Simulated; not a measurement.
Q: These are the eigenvalues of the occupied orbitals of an atom or ion with whole-number occupations (Ry). Calculated with a radial shooting solver on a logarithmic mesh with Libxc functionals: Dirac Kohn-Sham, PBE, spin-unpolarised, spherical densities, point nucleus.

1s1/2: -7932.913
2s1/2: -1524.208
2p1/2: -1470.810
2p3/2: -1231.628
3s1/2: -435.0095
3p1/2: -410.8930
3p3/2: -356.0139
3d3/2: -317.6158
3d5/2: -306.2737
4s1/2: -159.7832
4p1/2: -148.9982
4p3/2: -134.1631
4d3/2: -116.9150
4d5/2: -114.0639
4f5/2: -91.71380
4f7/2: -90.94079

Which element is it, and in what charge state? The configuration may be excited. Open shells, if any, are shared by 2j + 1.

A: Z = 89, actinium, charge +32: Ac32+ in [Kr] 4d10 4f11. The list shows which subshells hold electrons but not how many an open one holds; the 1s level, -3966.5 hartree, gives Z - s = 89.1 by -(Z - s)^2/2, which with screening and relativity narrows Z to a few neighbours, and the depths of the outer levels then fix element, charge and occupations together.

Cost: the calculation behind this took 0.15 s of wall time on one thread (processor not recorded).
